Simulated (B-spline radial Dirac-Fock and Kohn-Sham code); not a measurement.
Energy-loss ionisation edge N3 (4p3/2) of Pu

System: the free plutonium atom, configuration [Rn] 5f6 7s2. Calculated with a radial finite-basis atomic code, using the first Born approximation with generalised oscillator strengths from a Dirac-Hartree-Slater potential (longitudinal and transverse terms; continuum final states only, so no white lines or fine structure). The edge is taken at 1123.0 eV (tabulated value).

The run's input, task.json:

```json
{"items": [{
  "Z": 94,
  "q": 0,
  "cfg": [[1, 0, 2], [2, 0, 2], [2, 1, 6], [3, 0, 2], [3, 1, 6], [3, 2, 10], [4, 0, 2], [4, 1, 6], [4, 2, 10], [4, 3, 14], [5, 0, 2], [5, 1, 6], [5, 2, 10], [5, 3, 6], [6, 0, 2], [6, 1, 6], [7, 0, 2]],
  "A": 244,
  "rrms": 5.8948,
  "do": "eels",
  "beams": [[60, 5], [80, 5], [80, 10], [80, 20], [80, 100], [100, 5], [100, 10], [100, 20], [100, 50], [120, 20], [200, 5], [200, 20], [200, 100], [300, 5]],
  "edges": {"N3": 1123.0}
}]}
```

Command: `python xray2_run.py task.json out`

Partial cross sections σ(β, Δ) in barn, integrated over a window Δ above the edge and up to the collection semi-angle β, for parallel illumination:

```csv
E₀ (kV),β (mrad),Δ = 25 eV,Δ = 50 eV,Δ = 100 eV,Δ = 200 eV,Δ = 300 eV
60,5,8.82,16.7,30.7,53.1,69.6
80,5,11.3,21.5,39.5,68.3,89.9
80,10,31.8,60.7,113,198,264
80,20,65.1,126,236,424,573
80,100,141,280,552,1080,1560
100,5,13.5,25.6,47.3,82.1,108
100,10,34.6,66.1,123,218,291
100,20,64.9,125,237,426,579
100,50,106,208,404,757,1060
120,20,64.2,124,235,424,578
200,5,21.3,40.6,75.4,133,178
200,20,?,?,?,?,?
200,100,90.7,179,354,700,1020
300,5,26.1,50.0,93.4,166,224
```

Question: Give the row for 200 kV and 20 mrad.

Answer: 61.3 b for 25 eV, 119 b for 50 eV, 227 b for 100 eV, 414 b for 200 eV, 568 b for 300 eV.
